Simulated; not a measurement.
No2+, 100 electrons, occupied as [Xe] 4f14 5d10 5f14 6s1.75 6p6 7s0.25 (fractional occupations, a model configuration). All-electron calculation, scalar-relativistic Kohn-Sham, AM05, spin-polarised, spherical densities, finite nucleus; open shells are filled with parallel spins first (spin-orbit coupling, left out, can overturn this in heavy ions); Fermi nuclear charge, rms radius 5.9 fm (estimated from 0.836 A^(1/3) + 0.57 fm). Program: a radial shooting solver on a logarithmic mesh with Libxc functionals.

Unscreened Slater integrals over Kohn-Sham orbitals (hartree). They are taken over the spin-up orbitals. Empty in this configuration: 6d.

F0(7s,7s): 0.28982
F0(7s,5f): 0.36618
G3(7s,5f): 0.020850
F0(7s,6p): 0.35160
G1(7s,6p): 0.041614
F0(7s,6s): 0.36155
G0(7s,6s): 0.014936
F0(7s,6d): 0.31325
G2(7s,6d): 0.13075
F0(5f,5f): 0.87994
F2(5f,5f): 0.43185
F4(5f,5f): 0.28100
F6(5f,5f): 0.20608
F0(5f,6p): 0.66995
F2(5f,6p): 0.28431
G2(5f,6p): 0.17915
G4(5f,6p): 0.13227
F0(5f,6s): 0.79381
G3(5f,6s): 0.23976
F0(5f,6d): 0.44695
F2(5f,6d): 0.12685
F4(5f,6d): 0.063554
G1(5f,6d): 0.066129
G3(5f,6d): 0.049339
G5(5f,6d): 0.037034
F0(6p,6p): 0.58466
F2(6p,6p): 0.31869
F0(6p,6s): 0.64758
G1(6p,6s): 0.38792
F0(6p,6d): 0.42384
F2(6p,6d): 0.18963
G1(6p,6d): 0.20045
G3(6p,6d): 0.12440
F0(6s,6s): 0.74727
F0(6s,6d): 0.44194
G2(6s,6d): 0.085844
F0(6d,6d): 0.35333
F2(6d,6d): 0.18433
F4(6d,6d): 0.12100

Cost: the run behind this needed 0.56 s of wall time on one thread (processor not recorded).
